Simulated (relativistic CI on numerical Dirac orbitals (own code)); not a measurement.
One change at a time: Og95+

Base calculation: Dirac-Coulomb-Breit CI, separate exchange-only KLI orbitals for each configuration, QED by a radiative potential, unscaled Slater integrals.

CI space (outside the closed core [Ne]): 3s2.3p6.3d5, 3s2.3p5.3d6, 3s2.3p4.3d7, 3s.3p6.3d6, 3p6.3d7, 3s2.3p6.3d4.4s, 3s.3p5.3d7, 3s2.3p6.3d4.4p, 3s2.3p6.3d4.4d, 3s2.3p4.3d6.4s, 3s2.3p5.3d5.4s, 3s2.3p6.3d3.4s2, 3s2.3p6.3d4.4f, 3s2.3p4.3d6.4p, 3s2.3p6.3d3.4s.4p, 3s2.3p5.3d5.4p, 3s2.3p6.3d3.4s.4d, 3s2.3p5.3d4.4s2, 3s2.3p6.3d3.4p2, 3s2.3p6.3d4.5s, 3s.3p5.3d6.4s, 3s2.3p6.3d4.5d, 3s.3p6.3d5.4s, 3s2.3p6.3d4.5g, 3s2.3p6.3d3.4d2, 3p6.3d5.4s2. Levels of other configurations are missing.

The lowest level and the first level of each name with at least 55 % of one term (blank where a level has no safe partner in the second run):

| Level | Base (eV) | Shift (eV) |
| --- | --- | --- |
| 3s2.3p6.3d5 2D_5/2 | 0.00 | 0.00 |
| 3s2.3p6.3d5 2D_3/2 | 695.84 | +7.50 |
| 3s2.3p6.3d5 2I_13/2 | 1250.18 | +36.59 |
| 3s2.3p6.3d5 4G_9/2 | 1251.25 | +27.00 |
| 3s2.3p6.3d5 4D_1/2 | 1267.93 | +17.59 |
| 3s2.3p6.3d5 4F_5/2 | 1288.06 | +18.97 |
| 3s2.3p6.3d5 2P_3/2 | 1345.36 | +17.79 |
| 3s2.3p5.3d6 4H°_13/2 | 1828.74 | +36.02 |
| 3s2.3p5.3d6 4I°_15/2 | 1839.22 | +41.22 |
| 3s2.3p5.3d6 2H°_11/2 | 1898.96 | +31.07 |

At this charge energies of transitions that change n are usually good to better than 1 %, and those within a shell (Δn = 0) to a few per cent.

**Question.** One thing was changed in a second run, which moved the levels as shown. Which?
A. QED terms removed
B. configuration mixing switched off
C. Breit term removed
D. valence Slater integrals scaled by 0.9

**Answer.** C. Breit term removed. The Breit term mainly narrows fine-structure intervals, so removing it widens them.

LS names give the leading component of a level, which can be under half, so a name can repeat, a term be missing and a line seem to break the LS rules.

Run times: of two timed runs behind this, the shorter took 13 s of wall time and the longer 15 s, on one thread (processor not recorded).
